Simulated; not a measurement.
Computed order of ionisation of radium. At each step one electron was removed from each of the four highest sub-shells of the ion before, moves of one valence electron (up to charge 6) and the configuration listed by NIST were tried, and the lowest configuration was kept. Level of theory: Dirac Kohn-Sham, BLYP, spin-unpolarised, spherical densities, finite nucleus; Fermi nuclear charge, rms radius of each element as measured or else 0.836 A^(1/3) + 0.57 fm (a radial shooting solver on a logarithmic mesh with Libxc functionals). Sub-shells are occupied by j as written (lower j first in brackets).

species    lowest configuration found  NIST configuration  margin to the next tried (eV)  IE (eV)  NIST IE (eV)    kind
Ra                           [Rn] 7s2                same                          1.873    5.355         5.278    exp.
Ra+                          [Rn] 7s1                same                          1.545   10.189        10.147    exp.
Ra2+                             [Rn]                same                         14.905   31.903            31  theory
Ra3+          [Hg] 6p(1/2: 2, 3/2: 3)                same                          6.259   42.286            41  theory
Ra4+          [Hg] 6p(1/2: 2, 3/2: 2)                same                          6.713   53.159            53  theory
Ra5+          [Hg] 6p(1/2: 2, 3/2: 1)                same                          7.184   64.463            64  theory
Ra6+          [Hg] 6p(1/2: 2, 3/2: 0)                same                          7.668   84.320            82  theory
Ra7+          [Hg] 6p(1/2: 1, 3/2: 0)                same                         16.322   97.443            97  theory
Ra8+                             [Hg]                same                         16.831   128.25           124  theory
Ra9+               [Xe] 4f14 5d10 6s1                same                         42.695   143.15           140  theory
Ra10+                  [Xe] 4f14 5d10                same                         45.017   205.78           205  theory
Ra11+    [Xe] 4f14 5d(3/2: 4, 5/2: 5)                same                          6.199   228.45           227  theory
Ra12+    [Xe] 4f14 5d(3/2: 4, 5/2: 4)                same                          6.429   251.65           250  theory
Ra13+    [Xe] 4f14 5d(3/2: 4, 5/2: 3)                same                          6.662   275.35           274  theory

Reference values: NIST Atomic Spectra Database (exp. = measured, semi-emp. = semi-empirical, theory = theoretical value adopted there). Spin polarisation and multiplet splitting are left out, so open shells lie too high by an amount that depends on their filling. Tried without a valid solution: [Rn] 5f(5/2: 1, 7/2: 0) 7s1.

Beside tabulated values, note that spin-unpolarised runs miss the spin-polarisation part of the exchange energy of open shells.

Cost: 15 timed runs behind this needed 0.12 to 2.7 s of wall time each (median 0.13 s), on one thread (processor not recorded).
